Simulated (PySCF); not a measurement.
Geometry:
```csv
atom,x (Å),y (Å),z (Å)
In1,1.414,0.134,1.047
C2,0.920,0.251,3.146
H3,-0.166,0.380,3.256
H4,1.429,1.098,3.627
H5,1.220,-0.671,3.667
C6,3.258,0.218,-0.073
H7,3.040,0.076,-1.141
H8,3.960,-0.564,0.254
H9,3.746,1.195,0.061
O10,0.080,1.525,0.041
C11,-0.922,1.281,-0.700
C12,-1.619,2.502,-1.237
C13,-1.414,0.016,-1.047
C14,-0.910,-1.241,-0.644
C15,-1.627,-2.468,-1.150
N16,0.132,-1.425,0.138
H17,-2.489,2.262,-1.862
H18,-1.937,3.132,-0.392
H19,-0.901,3.096,-1.823
H20,-2.288,-0.002,-1.698
H21,-2.482,-2.216,-1.789
H22,-1.992,-3.068,-0.302
H23,-0.934,-3.099,-1.728
H24,0.322,-2.410,0.308
```

PySCF 2.14.0 with density-fitted response routines calculation with PBE0-D3(BJ)/def2-SVP structure and shielding tensors at KT2/pcSseg-1 (def2-TZVP on In) (GIAO); scalar relativity only through the core potential, fast rotation and ring inversion assumed for equivalent nuclei, single conformer, gas phase.

Scale: 13C (σref 183.22) and 1H (σref 31.18) vs TMS; H2O for 17O (σref 330.66); 15N (σref 264.30) against NH3 (reference shieldings calculated alike).

```json
{"atoms": "H17/H18/H19", "nucleus": "1H", "count": "3", "δ (ppm)": "?"}
{"atoms": "O10", "nucleus": "17O", "count": "1", "δ (ppm)": "?"}
{"atoms": "N16", "nucleus": "15N", "count": "1", "δ (ppm)": "?"}
{"atoms": "C12", "nucleus": "13C", "count": "1", "δ (ppm)": "28.8"}
{"atoms": "H24", "nucleus": "1H", "count": "1", "δ (ppm)": "4.91"}
{"atoms": "C2/C6", "nucleus": "13C", "count": "2", "δ (ppm)": "-7.8"}
{"atoms": "H21/H22/H23", "nucleus": "1H", "count": "3", "δ (ppm)": "1.76"}
{"atoms": "C13", "nucleus": "13C", "count": "1", "δ (ppm)": "?"}
{"atoms": "H3/H4/H5/H7/H8/H9", "nucleus": "1H", "count": "6", "δ (ppm)": "-0.14"}
{"atoms": "H20", "nucleus": "1H", "count": "1", "δ (ppm)": "4.63"}
{"atoms": "C15", "nucleus": "13C", "count": "1", "δ (ppm)": "28.9"}
{"atoms": "C11", "nucleus": "13C", "count": "1", "δ (ppm)": "178.3"}
{"atoms": "C14", "nucleus": "13C", "count": "1", "δ (ppm)": "161.5"}
```

Q: Estimate the values marked ?.

A: 
- C13: 93.2 ppm, carbon bonded to 2 C, H
- H17/H18/H19: 1.88 ppm, hydrogen on a carbon bonded to C
- O10: 312.9 ppm, oxygen bonded to C, In
- N16: 180.7 ppm, nitrogen bonded to C, In, H

In is described by an effective core potential, so it has no shielding of its own here; spin–orbit effects on the atoms bonded to it, which can be large, are absent, and the values of these neighbours are rough. Exchangeable OH/NH protons stand at their gas-phase positions; hydrogen bonding in a real sample shifts them, mostly to higher δ. Shifts are as computed, not scaled to solution data. Of 1309 compounds with measured shifts, 239 miss one by over three times the rms of a fit or turn the order of signals round; such compounds aren't used in these exercises. Unscaled 17O shifts of doubly bonded oxygen tend to come out too high, by tens of ppm or more. Experimental scales use liquid or dissolved standards, which lie at an offset from isolated NH3 (liquid NH3: subtract about 20 ppm) and H2O (liquid H2O: subtract about 36 ppm). Unscaled 15N shifts of sp2 nitrogen come out 20 to 40 ppm too high even then.

Cost: the KT2/pcSseg-1 In:def2-TZVP NMR shielding run behind this (24 atoms in its input) took 74 s of wall time on one thread of Intel Xeon 6975P-C, with a peak memory of 1.3 GiB. The host was shared, so the time is rough.
